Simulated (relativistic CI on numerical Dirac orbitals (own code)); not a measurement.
## Calculated levels, Cf⁹²⁺

These numbers are calculated, not measured: Dirac-Coulomb-Breit CI, orbitals from a KLI potential per configuration, model QED (radiative potential, 1s self-energy scaled to tabulated hydrogen-like ionisation energies), unscaled Slater integrals (own radial code, finite nucleus).

Configurations in the expansion (outside the closed core 1s2): 2s²2p², 2s2p³, 2p⁴, 2s²2p3s, 2s²2p3p, 2p³3s, 2s²2p3d, 2p³3p, 2p³3d, 2s2p²3s, 2s2p²3p, 2s2p²3d, 2s²2p4s, 2s²2p4p, 2s²2p4d, 2s²2p4f. Levels of other configurations are missing.

The lowest level is 2s²2p² ³P0, with 67 % of that term; Hund's rules for 2s²2p² give ³P with J = 0, in agreement.

| No. | Configuration | Term | J | E (Ry) | % | Landé g | jj configuration (%) |
| --- | --- | --- | --- | --- | --- | --- | --- |
| 1 | 2s²2p² | ³P | 0 | 0.00 | 67 |  | 2p1/2^2 (100) |
| 2 | 2s²2p² | ³P | 1 | 402.97 | 100 | 1.443 | 2p1/2 2p3/2 (100) |
| 3 | 2s²2p² | ¹D | 2 | 404.08 | 66 | 1.095 | 2p1/2 2p3/2 (100) |
| 4 | 2s2p³(2P°) | ³P° | 2 | 439.53 | 50 | 1.437 | 2s 2p3/2 (100) |
| 5 | 2s2p³(2P°) | ¹P° | 1 | 449.32 | 32 | 1.101 | 2s 2p3/2 (100) |
| 6 | 2s²2p² | ³P | 2 | 811.89 | 66 | 1.265 | 2p3/2^2 (99) |
| 7 | 2s²2p² | ¹S | 0 | 819.03 | 67 |  | 2p3/2^2 (99) |
| 8 | 2s2p³(4S°) | ⁵S° | 2 | 840.15 | 51 | 1.519 | 2s 2p1/2 2p3/2^2 (100) |
| 9 | 2s2p³(2D°) | ³D° | 3 | 843.46 | 100 | 1.257 | 2s 2p1/2 2p3/2^2 (100) |
| 10 | 2s2p³(2P°) | ³P° | 0 | 851.88 | 100 |  | 2s 2p1/2 2p3/2^2 (100) |
| 11 | 2s2p³(4S°) | ³S° | 1 | 854.27 | 54 | 1.282 | 2s 2p1/2 2p3/2^2 (100) |
| 12 | 2s2p³(2D°) | ¹D° | 2 | 854.47 | 74 | 1.011 | 2s 2p1/2 2p3/2^2 (100) |
| 13 | 2s2p³(2P°) | ³P° | 1 | 855.02 | 65 | 1.238 | 2s 2p1/2 2p3/2^2 (100) |
| 14 | 2p⁴ | ³P | 2 | 893.10 | 67 | 1.270 | 2p3/2^2 (99) |
| 15 | 2p⁴ | ¹S | 0 | 900.39 | 65 |  | 2p3/2^2 (99) |
| 16 | 2s2p³(2P°) | ³P° | 2 | 1255.94 | 50 | 1.417 | 2s 2p3/2^3 (100) |
| 17 | 2s2p³(2P°) | ¹P° | 1 | 1265.67 | 34 | 1.116 | 2s 2p3/2^3 (100) |
| 18 | 2p⁴ | ³P | 1 | 1299.28 | 100 | 1.443 | 2p1/2 2p3/2^3 (100) |
| 19 | 2p⁴ | ¹D | 2 | 1300.40 | 67 | 1.090 | 2p1/2 2p3/2^3 (100) |
| 20 | 2s²2p3s | ³P° | 0 | 1535.62 | 100 |  | 2p1/2 3s (100) |
| 21 | 2s²2p3s | ³P° | 1 | 1535.85 | 67 | 1.265 | 2p1/2 3s (100) |
| 22 | 2s²2p3p | ³D | 1 | 1545.75 | 74 | 0.597 | 2p1/2 3p1/2 (100) |
| 23 | 2s²2p3p | ³P | 0 | 1552.16 | 66 |  | 2p1/2 3p1/2 (99) |
| 24 | 2s2p²(3P)<4P>3s | ⁵P | 1 | 1570.05 | 39 | 1.945 | 2s 2p1/2^2 3s (100) |
| 25 | 2s2p²(3P)<4P>3s | ³P | 0 | 1574.93 | 67 |  | 2s 2p1/2^2 3s (99) |
| 26 | 2s2p²(1S)<2S>3p | ³P° | 1 | 1581.32 | 33 | 1.278 | 2s 2p1/2^2 3p1/2 (100) |
| 27 | 2s2p²(1S)<2S>3p | ³P° | 0 | 1581.62 | 54 |  | 2s 2p1/2^2 3p1/2 (100) |
| 28 | 2s²2p3p | ³D | 2 | 1667.59 | 51 | 1.121 | 2p1/2 3p3/2 (100) |
| 29 | 2s²2p3p | ³P | 1 | 1667.73 | 49 | 1.489 | 2p1/2 3p3/2 (100) |
| 30 | 2s²2p3d | ³F° | 2 | 1674.11 | 75 | 0.720 | 2p1/2 3d3/2 (100) |
| 31 | 2s²2p3d | ³D° | 1 | 1676.23 | 50 | 0.822 | 2p1/2 3d3/2 (100) |
| 32 | 2s2p²(1S)<2S>3p | ³P° | 2 | 1701.34 | 24 | 1.392 | 2s 2p1/2^2 3p3/2 (63) |
| 33 | 2s²2p3d | ³F° | 3 | 1703.00 | 45 | 1.073 | 2p1/2 3d5/2 (100) |
| 34 | 2s2p²(3P)<4P>3p | ³D° | 1 | 1703.02 | 29 | 1.147 | 2s 2p1/2^2 3p3/2 (100) |
| 35 | 2s²2p3d | ³P° | 2 | 1703.71 | 31 | 1.344 | 2p1/2 3d5/2 (63) |
| 36 | 2s2p²(1S)<2S>3d | ³D | 1 | 1708.86 | 49 | 0.480 | 2s 2p1/2^2 3d3/2 (100) |
| 37 | 2s2p²(1S)<2S>3d | ³D | 2 | 1709.19 | 30 | 1.066 | 2s 2p1/2^2 3d3/2 (100) |
| 38 | 2p⁴ | ³P | 0 | 1712.61 | 66 |  | 2p3/2^4 (100) |
| 39 | 2s2p²(1S)<2S>3d | ³D | 3 | 1736.80 | 40 | 1.300 | 2s 2p1/2^2 3d5/2 (100) |
| 40 | 2s2p²(1S)<2S>3d | ³D | 2 | 1738.44 | 27 | 1.042 | 2s 2p1/2^2 3d5/2 (100) |
| 41 | 2s²2p3s | ³P° | 2 | 1946.55 | 99 | 1.441 | 2p3/2 3s (99) |
| 42 | 2s²2p3s | ¹P° | 1 | 1947.58 | 66 | 1.093 | 2p3/2 3s (99) |
| 43 | 2s²2p3p | ³D | 2 | 1959.18 | 48 | 1.111 | 2p3/2 3p1/2 (98) |
| 44 | 2s²2p3p | ³P | 1 | 1959.20 | 49 | 1.424 | 2p3/2 3p1/2 (98) |
| 45 | 2s2p²(3P)<4P>3s | ⁵P | 2 | 1971.02 | 83 | 1.687 | 2s 2p1/2 2p3/2 3s (99) |
| 46 | 2s2p²(1D)<2D>3s | ³D | 3 | 1974.01 | 65 | 1.376 | 2s 2p1/2 2p3/2 3s (100) |
| 47 | 2s2p²(3P)<4P>3s | ³P | 1 | 1974.38 | 62 | 1.508 | 2s 2p1/2 2p3/2 3s (99) |
| 48 | 2s2p²(1D)<2D>3s | ³D | 2 | 1977.26 | 38 | 1.164 | 2s 2p1/2 2p3/2 3s (100) |
| 49 | 2s2p²(3P)<4P>3p | ⁵P° | 1 | 1981.80 | 39 | 1.819 | 2s 2p1/2 2p3/2 3p1/2 (100) |
| 50 | 2s2p²(3P)<4P>3p | ⁵D° | 2 | 1982.60 | 44 | 1.284 | 2s 2p1/2 2p3/2 3p1/2 (100) |
| 51 | 2s2p²(1D)<2D>3s | ³D | 1 | 1983.74 | 49 | 0.769 | 2s 2p1/2 2p3/2 3s (100) |
| 52 | 2s2p²(3P)<2P>3s | ³P | 0 | 1983.86 | 100 |  | 2s 2p1/2 2p3/2 3s (100) |
| 53 | 2s2p²(3P)<4P>3p | ³D° | 3 | 1984.72 | 32 | 1.155 | 2s 2p1/2 2p3/2 3p1/2 (100) |
| 54 | 2s2p²(1D)<2D>3s | ¹D | 2 | 1984.99 | 41 | 1.162 | 2s 2p1/2 2p3/2 3s (99) |
| 55 | 2s2p²(3P)<2P>3s | ³P | 1 | 1985.03 | 76 | 1.517 | 2s 2p1/2 2p3/2 3s (100) |
| 56 | 2s2p²(1D)<2D>3p | ³P° | 2 | 1990.53 | 44 | 1.401 | 2s 2p1/2 2p3/2 3p1/2 (100) |
| 57 | 2s2p²(3P)<2P>3p | ³D° | 1 | 1993.58 | 58 | 0.868 | 2s 2p1/2 2p3/2 3p1/2 (100) |
| 58 | 2s2p²(3P)<2P>3p | ³P° | 0 | 1993.61 | 50 |  | 2s 2p1/2 2p3/2 3p1/2 (100) |
| 59 | 2s2p²(1D)<2D>3p | ³F° | 2 | 1993.64 | 43 | 0.889 | 2s 2p1/2 2p3/2 3p1/2 (100) |
| 60 | 2s2p²(3P)<2P>3p | ¹P° | 1 | 2000.24 | 29 | 1.106 | 2s 2p1/2 2p3/2 3p1/2 (99) |
| 61 | 2p³(2P°)3s | ³P° | 2 | 2019.67 | 49 | 1.445 | 2p3/2 3s (99) |
| 62 | 2p³(2P°)3s | ¹P° | 1 | 2020.77 | 32 | 1.099 | 2p3/2 3s (99) |
| 63 | 2p³(2P°)3p | ³D | 2 | 2029.60 | 25 | 1.112 | 2p3/2 3p1/2 (99) |
| 64 | 2p³(2P°)3p | ³P | 1 | 2029.67 | 33 | 1.430 | 2p3/2 3p1/2 (99) |
| 65 | 2s²2p4s | ³P° | 0 | 2059.49 | 100 |  | 2p1/2 4s (100) |
| 66 | 2s²2p4s | ³P° | 1 | 2059.53 | 67 | 1.273 | 2p1/2 4s (100) |
| 67 | 2s²2p4p | ³D | 1 | 2063.62 | 74 | 0.605 | 2p1/2 4p1/2 (100) |
| 68 | 2s²2p4p | ³P | 0 | 2065.81 | 67 |  | 2p1/2 4p1/2 (100) |
| 69 | 2s²2p3p | ³D | 3 | 2077.01 | 99 | 1.286 | 2p3/2 3p3/2 (99) |
| 70 | 2s²2p3p | ¹P | 1 | 2077.13 | 55 | 1.291 | 2p3/2 3p3/2 (99) |

Energies count from the lowest computed level; ° marks odd parity. Percentages are summed over parent terms; the parents shown are those of the largest component, closed shells are left out there, and <> holds an intermediate term. Filled j subshells are mostly left out of the jj labels.

The mean weight of the leading LS term, summed over parents, in these 70 levels is 58 %, and that of the leading jj configuration (from the same eigenvectors) 99 %, so jj coupling describes them better and the LS labels are nominal.

At this charge energies of transitions that change n are usually good to better than 1 %, and those within a shell (Δn = 0) to a few per cent.

LS names give the leading component of a level, which can be under half, so a name can repeat, a term be missing and a line seem to break the LS rules.

The run behind this took 0.73 s (wall time) on one thread (processor not recorded).
